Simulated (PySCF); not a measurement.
Ligand exchange on a metal centre used in film growth or etching (Ti F-CH3). Isolated molecules, 0 K electronic values unless said otherwise. One relaxed conformer stands for each flexible species; it need not be the lowest.

All values below come from B3LYP-D3(BJ)/def2-TZVP // BP86-D3(BJ)/def2-SVP (PySCF). All candidates: neutral, multiplicity 1. B3LYP has the VWN-RPA correlation part, as in Gaussian. 

```
Quantity          Value
-------------  --------
LUMO           -2.51 eV
HOMO           -8.11 eV
HOMO–LUMO gap   5.60 eV
```

### Question
Identify which member has these values.
A) [Ti(F)(CH3)3]
B) [Ti(F)2(CH3)2]
C) [Ti(F)4]
D) [Ti(F)3(CH3)]

### Answer
B, [Ti(F)2(CH3)2]. The others give [Ti(F)4]: -3.55 eV, -12.23 eV, 8.68 eV; [Ti(F)(CH3)3]: -2.06 eV, -7.66 eV, 5.61 eV; [Ti(F)3(CH3)]: -2.87 eV, -8.64 eV, 5.78 eV
